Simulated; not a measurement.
Program: an electronic-structure code. Geometries: PBE0-D4/def2-TZVP. ΔE: electronic, gas phase. CBS: MP2 limit from def2 TZ/QZ plus the TZ coupled-cluster correction, frozen cores. This one scheme is used for every species. Functionals use def2-TZVPP. def2 core potentials past Kr. For In outer-core shells are correlated without core-valence functions, which leaves a few kJ/mol of doubt a bond.

`N#[C][In]([F])[Cl]` + H–F → `[F][In]([F])[Cl]` + `C#N`  (ligand exchange at the In–C bond)

```tsv
level	ΔE (kJ/mol)
PBE-D4	-23.0
CAM-B3LYP	-27.2
HF/def2-TZVPP	-21.7
CCSD/def2-TZVPP	-8.9
```

(1) What does CCSD(T)/CBS give? (An estimate is asked.)

(2) What do rigid-rotor, harmonic-oscillator terms from PBE0-D4/def2-TZVP frequencies (298.15 K, 1 bar) make of the CCSD(T)/CBS value? (Estimate.)

Largest T1 diagnostic among the species: 0.016.

Answers

(1) The program gave: -15.1 kJ/mol. The listed levels differ from it by -7.9, -12.1, -6.6, 6.2 kJ/mol.

(2) The program gave: ΔZPE = +3.1 kJ/mol, ΔH = -14.8 kJ/mol, ΔS = -5 J/(mol·K), ΔG = -13.2 kJ/mol.

From PBE to PBE0 (25 % exact exchange), in def2-TZVPP and without D4, ΔE moves by +7.9 kJ/mol. At CCSD(T), def2-SVP lies −8.8 kJ/mol from the extrapolated value and def2-TZVPP +7.0 kJ/mol.

CCSD(T)/CBS has its own doubt, a few kJ/mol and more with outer-core shells, so smaller differences from it don't rank the levels.

Wall times of runs on species here (2 to 5 atoms): PBE-D4/def2-TZVPP single point (4 runs), 0.2 to 2.1 s each; CCSD(T)/def2-SVP single point (4 runs), 0.15 to 3.4 s each; PBE0-D4/def2-TZVP relaxation (4 runs), 0.76 to 25 s each; PBE0-D4/def2-TZVP vibrational analysis (4 runs), 1.2 s to 3.9 min each. They ran on 2 threads (processor not recorded). The program was a development build.
